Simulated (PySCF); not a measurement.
C4H7Al.
Atom-mapped SMILES: `[AlH2:1][C@@H:2]1[C@H:3]2[CH2:4][C@@H:5]12` (hydrogens: H6, H7 on Al1; H8 on C2; H9 on C3; H10, H11 on C4; H12 on C5)

Computed by this run: PySCF 2.14.0, PBE0-D3(BJ)/def2-SVP geometry optimisation, gas phase; density fitting, grid level 1; the optimiser is geomeTRIC in internal coordinates, started from a GFN2-xTB structure with every atom displaced at random (about 0.01 Å).

Step 1: E = -10843.1517 eV
```
atom  x, y, z in Å  |  force x, y, z in eV/Å
Al1     2.0181   -0.5906   -0.8349    0.386  -0.055   0.183
C2      0.4841   -0.3894    0.3519   -0.155  -0.147   0.077
C3     -0.8457   -0.2151   -0.3534   -0.124  -0.051  -0.449
C4     -1.6451    0.3263    0.7852    0.351  -0.036  -0.048
C5     -0.3002    0.8928    0.4293   -0.060   0.057   0.000
H6      3.2596   -1.5325   -0.3920   -0.281   0.189  -0.165
H7      2.0225    0.2058   -2.2250   -0.003  -0.091   0.087
H8      0.4454   -1.0115    1.2683    0.054   0.029  -0.115
H9     -1.0821   -0.2885   -1.4283    0.037   0.090   0.449
H10    -2.5185    0.9347    0.5402   -0.137   0.073  -0.021
H11    -1.7374   -0.2784    1.6977   -0.040  -0.017   0.065
H12    -0.0283    1.9100    0.1469   -0.029  -0.041  -0.063
```

Step 2: E = -10843.1719 eV
```
atom  x, y, z in Å  |  force x, y, z in eV/Å
Al1     2.0406   -0.5815   -0.8071    0.073  -0.015   0.025
C2      0.4709   -0.4053    0.3375   -0.092  -0.092  -0.095
C3     -0.8656   -0.2216   -0.3596    0.092  -0.066  -0.074
C4     -1.6376    0.3304    0.7911    0.044   0.080  -0.016
C5     -0.3002    0.8861    0.4069   -0.034   0.013   0.117
H6      3.2679   -1.5220   -0.4081   -0.072   0.045  -0.008
H7      2.0488    0.2182   -2.1851    0.016   0.009  -0.009
H8      0.4304   -1.0269    1.2499    0.019   0.025   0.012
H9     -1.1203   -0.2894   -1.4190   -0.012   0.023   0.083
H10    -2.5161    0.9448    0.5579   -0.010  -0.019   0.013
H11    -1.7204   -0.2669    1.7117   -0.018   0.012   0.000
H12    -0.0259    1.8977    0.1097   -0.007  -0.016  -0.048
```

Task: Estimate the geometry and energy of step 3. (The exact step hangs on the optimiser's Hessian estimate; all steps are aligned on step 2, rigid shifts and turns removed.)

Result: E = -10843.1757 eV, largest force 0.146 eV/Å
```
atom  x, y, z in Å  |  force x, y, z in eV/Å
Al1     2.0470   -0.5724   -0.8083   -0.038   0.006   0.003
C2      0.4641   -0.4212    0.3226   -0.102  -0.044  -0.094
C3     -0.8778   -0.2315   -0.3578    0.087  -0.047   0.033
C4     -1.6346    0.3361    0.7971    0.009   0.034   0.003
C5     -0.2982    0.8764    0.3976   -0.005   0.051   0.114
H6      3.2568   -1.5128   -0.3939    0.039  -0.020   0.013
H7      2.0805    0.2424   -2.1771    0.011   0.016  -0.003
H8      0.4306   -1.0402    1.2361    0.024   0.016   0.033
H9     -1.1472   -0.2974   -1.4097   -0.031   0.008  -0.055
H10    -2.5121    0.9542    0.5681    0.012  -0.018   0.005
H11    -1.7164   -0.2529    1.7233   -0.006   0.002  -0.005
H12    -0.0204    1.8829    0.0879    0.000  -0.003  -0.047
```

The energy changes by -0.0038 eV. The first-order estimate −F·Δx gives -0.0059 eV and the mean of the old and new forces, exact on a quadratic surface, -0.0037 eV. The step makes an angle of 75° with the force vector and moves no atom by more than 0.041 Å.

The cost below is that of the whole optimisation. On an Arm Neoverse V2 with one thread (shared host), this took 22 s wall and 0.45 GiB of memory at its peak.
